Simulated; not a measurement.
`BOC(F)Br`, relaxed with RKS PBE0-D4/def2-TZVP from a PBE-D4/def2-SVP geometry. The force threshold is 0.005 eV/Å; the program also tests the step.

The species carries charge 0 and has multiplicity 1.

Start:

```xyz
8

B    -0.503    1.210   -0.545
O    -0.701    0.089    0.211
C     0.335   -0.778    0.510
F     0.286   -1.068    1.822
Br    0.120   -2.445   -0.531
H     0.614    1.464   -0.960
H    -1.481    1.895   -0.746
H     1.331   -0.367    0.238
```

```tsv
step	energy (eV)	largest force (eV/Å)	largest move (Å)
1	-76560.5897	0.648	0.000
2	-76560.6207	0.197	0.022
3	-76560.6228	0.113	0.012
4	-76560.6236	0.039	0.011
5	-76560.6237	0.023	0.002
6	-76560.6238	0.021	0.009
7	-76560.6238	0.010	0.011
8	-76560.6239	0.009	0.013
9	-76560.6239	0.007	0.004
10	-76560.6239	0.003	0.002
```

End:

```xyz
8

B    -0.498    1.205   -0.533
O    -0.702    0.075    0.189
C     0.328   -0.774    0.485
F     0.295   -1.040    1.797
Br    0.120   -2.446   -0.496
H     0.607    1.472   -0.912
H    -1.457    1.878   -0.744
H     1.305   -0.370    0.213
```

Hardware: 4 threads of an Arm Neoverse V2 on a shared host. Wall time 29 s, peak host memory 0.5 GiB.
